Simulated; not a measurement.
`[CH3][GaH][CH2]S` + `CS[SiH2]O` → `CO[SiH2]SC` + `S[CH2][GaH2]`  (substitution at a C–Ga bond)

Gas-phase electronic energies from the program, PBE0-D4/def2-TZVP geometries. CBS: MP2 limit from def2 TZ/QZ plus the TZ coupled-cluster correction, frozen cores. DFT in def2-TZVPP. B3LYP here is the variant with VWN-RPA as its local correlation; programs differ in this. For Ga outer-core shells are correlated without core-valence functions, which leaves a few kJ/mol of doubt a bond. Scalar relativity is left out up to krypton. Each species was taken in one conformer, which may not be the lowest. Close contacts that the SMILES don't draw, and that count in the energies: S···Ga 2.67 Å in `[CH3][GaH][CH2]S`; Ga···S 2.62 Å in `S[CH2][GaH2]`.

```json
{"level": "revPBE-D4", "ΔE (kJ/mol)": "79.8", "difference from CCSD(T)/CBS": "-10.5"}
{"level": "B3LYP-D4", "ΔE (kJ/mol)": "78.7", "difference from CCSD(T)/CBS": "-11.6"}
{"level": "r2SCANh-D4", "ΔE (kJ/mol)": "84.8", "difference from CCSD(T)/CBS": "-5.5"}
{"level": "r2SCAN0-D4", "ΔE (kJ/mol)": "85.3", "difference from CCSD(T)/CBS": "-5.0"}
{"level": "BHLYP-D4", "ΔE (kJ/mol)": "78.4", "difference from CCSD(T)/CBS": "-11.9"}
{"level": "B2PLYP", "ΔE (kJ/mol)": "84.6", "difference from CCSD(T)/CBS": "-5.7"}
{"level": "PBE-QIDH", "ΔE (kJ/mol)": "88.5", "difference from CCSD(T)/CBS": "-1.8"}
{"level": "BLYP", "ΔE (kJ/mol)": "79.8", "difference from CCSD(T)/CBS": "-10.5"}
{"level": "B3LYP", "ΔE (kJ/mol)": "80.4", "difference from CCSD(T)/CBS": "-9.9"}
{"level": "r2SCAN0", "ΔE (kJ/mol)": "85.7", "difference from CCSD(T)/CBS": "-4.6"}
{"level": "BHLYP", "ΔE (kJ/mol)": "78.9", "difference from CCSD(T)/CBS": "-11.4"}
{"level": "CAM-B3LYP", "ΔE (kJ/mol)": "78.6", "difference from CCSD(T)/CBS": "-11.7"}
{"level": "CCSD(T)/def2-SVP", "ΔE (kJ/mol)": "66.8", "difference from CCSD(T)/CBS": "-23.5"}
{"level": "SCS-MP2/def2-TZVPP", "ΔE (kJ/mol)": "87.5", "difference from CCSD(T)/CBS": "-2.8"}
{"level": "SCS-MP2/def2-QZVPP", "ΔE (kJ/mol)": "89.0", "difference from CCSD(T)/CBS": "-1.3"}
{"level": "CCSD/CBS(def2)", "ΔE (kJ/mol)": "89.5", "difference from CCSD(T)/CBS": "-0.8"}
{"level": "CCSD(T)/CBS", "ΔE (kJ/mol)": "90.3", "difference from CCSD(T)/CBS": "0"}
```

(1) What do rigid-rotor, harmonic-oscillator terms from PBE0-D4/def2-TZVP frequencies (298.15 K, 1 bar) make of the CCSD(T)/CBS value? (An estimate is asked.)

Largest T1 diagnostic among the species: 0.013.

Results:

(1) The calculation gave: ΔZPE = -1.5 kJ/mol, ΔH = +87.6 kJ/mol, ΔS = -8 J/(mol·K), ΔG = +90.0 kJ/mol.

In def2-TZVPP, CCSD(T) changes the Hartree–Fock value by +15.0 kJ/mol (the triples alone add +0.8 kJ/mol) and MP2 changes it by +23.0 kJ/mol. At CCSD(T), def2-SVP lies −23.5 kJ/mol from the extrapolated value and def2-TZVPP −3.0 kJ/mol.

CCSD(T)/CBS has its own doubt, a few kJ/mol and more with outer-core shells, so smaller differences from it don't rank the levels.

Wall-clock times of runs on species here (8 to 13 atoms): revPBE-D4/def2-TZVPP single point (4 runs), 2.1 to 11 s each on 2 to 4 threads, plus one NVIDIA H100 GPU for one of the runs; PBE0-D4/def2-TZVPP single point (4 runs), 3.3 to 12 s each on 2 to 4 threads, plus one NVIDIA H100 GPU for one of the runs; CCSD(T)/def2-SVP single point (4 runs), 3.2 to 10 s each on 2 to 4 threads; r2SCANh-D4/def2-TZVPP single point (4 runs), 6 to 11 s each on 2 to 4 threads, plus one NVIDIA H100 GPU for one of the runs; PBE0-D4/def2-TZVP relaxation (4 runs), 24 to 55 s each on 2 to 4 threads, plus one NVIDIA H100 GPU for one of the runs; PBE0-D4/def2-TZVP vibrational analysis (4 runs), 93 s to 3 min each on 2 to 4 threads, plus one NVIDIA H100 GPU for one of the runs. They ran on various AMD EPYC and Arm Neoverse processors (where recorded). Some hosts and some GPUs were shared with other jobs. The program was a development build.
